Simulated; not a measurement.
P3+, configuration [Ne] 3s2.

All-electron calculation, non-relativistic Kohn-Sham, PW91, spin-unpolarised, spherical densities, point nucleus. Program: a radial shooting solver on a logarithmic mesh with Libxc functionals.

Energy parts (hartree):
part                      energy
total                 -339.03065
kinetic                338.61468
electron-nucleus      -790.39204
Hartree                134.85107
exchange-correlation   -22.10435

Orbitals (lengths in bohr, moments of r in powers of bohr):
1s: occ. 2; eigenvalue (hartree) -77.85517; <r> 0.1040; <1/r> 14.56
2s: occ. 2; eigenvalue (hartree) -7.77475; <r> 0.5204; <1/r> 2.813
2p: occ. 6; eigenvalue (hartree) -5.99947; <r> 0.4834; <1/r> 2.716
3s: occ. 2; eigenvalue (hartree) -1.67555; <r> 1.673; <1/r> 0.8223

The highest occupied level is 3s at -45.594 eV. For comparison, the ionisation energy in NIST's Atomic Spectra Database is 51.444 eV (measured). In exact Kohn-Sham theory the highest level is minus the ionisation energy, but local and semilocal functionals leave it too shallow, through self-interaction and a potential that decays too fast; potentials with the right tail come closer.

Run time: the calculation behind this needed 0.05 s on one thread (processor not recorded).
